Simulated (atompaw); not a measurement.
**Scattering properties, PAW (atompaw) potential for barium**

```
Element                 : barium
Generator               : atompaw 4.2.0.5
Type                    : PAW
Functional              : PBEsol
Relativity              : scalar-relativistic
Frozen core             : [Kr] 4d10
Valence charge          : 10
Reference configuration : 5s2 5p6 5d0 6s0 6p0 (charge +2)
Partial waves           : 5s (bound); 6s (bound, empty); 5p (bound); 6p (bound, empty); 5d (bound, empty); 5d channel at 1.4 Ry
Local potential         : bessel scheme, radius 3.00 bohr
Core correction         : smooth core density matched at 2.75 bohr
Augmentation charge     : gaussian compensation charge, radius 2.15 bohr; PAW radius 3.00 bohr; waves and projectors: bloechl
```

The phase is arctan(r·u′/u) with u = r·R(r), unwrapped; energies in Ry, scanned from -5 to 5 Ry. A pole is an energy at which the radial function vanishes at the test radius. The pseudo phase is shifted by a multiple of π to meet the all-electron one at the reference energy, and phase errors are pseudo minus all-electron; the curves can meet again beyond the range given. Levels narrower than the energy grid can be missing from the lists of poles.

```
channel  radius (bohr)  reference energy (Ry)  poles, all-electron  poles, pseudo  unbroken range about the reference energy with phases within 0.05 rad  phase error 1 Ry above the reference energy (rad)
      s           3.01                  -0.90          -3.25, 2.35    -3.25, 2.21                                                              below 3.7                                             -0.005
      p           3.01                  -0.65          -1.97, 3.56    -1.97, 3.50                                                        the whole range                                             -0.001
      d           3.01                  -0.94                -0.01          -0.01                                                        the whole range                                             +0.000
```

Phases in the d channel:

```tsv
E (Ry)	all-electron	pseudo
-5.00	1.400	1.400
-4.76	1.395	1.395
-4.52	1.388	1.388
-4.28	1.381	1.381
-4.04	1.373	1.373
-3.80	1.363	1.363
-3.56	1.352	1.352
-3.32	1.339	1.339
-3.08	1.324	1.324
-2.84	1.305	1.305
-2.60	1.280	1.280
-2.36	1.248	1.248
-2.12	1.202	1.202
-1.88	1.132	1.132
-1.64	1.011	1.011
-1.40	0.753	0.753
-1.16	0.089	0.089
-0.92	-0.831	-0.831
-0.68	-1.246	-1.246
-0.44	-1.422	-1.422
-0.20	-1.518	-1.518
0.04	-1.582	-1.582
0.28	-1.631	-1.631
0.52	-1.674	-1.674
0.76	-1.715	-1.715
1.00	-1.758	-1.758
1.24	-1.810	-1.810
1.48	-1.876	-1.876
1.72	-1.971	-1.971
1.96	-2.127	-2.127
2.20	-2.423	-2.423
2.44	-3.011	-3.009
2.68	-3.713	-3.712
2.92	-4.116	-4.115
3.16	-4.316	-4.315
3.40	-4.428	-4.428
3.64	-4.500	-4.499
3.88	-4.549	-4.549
4.12	-4.586	-4.585
4.36	-4.615	-4.614
4.60	-4.638	-4.638
4.84	-4.658	-4.658
```

The atompaw run behind this took 2.8 s on one thread of Intel Xeon Platinum 8375C. Launch command: `atompaw < Ba.input > Ba.log`. The host was shared, so the time is rough.
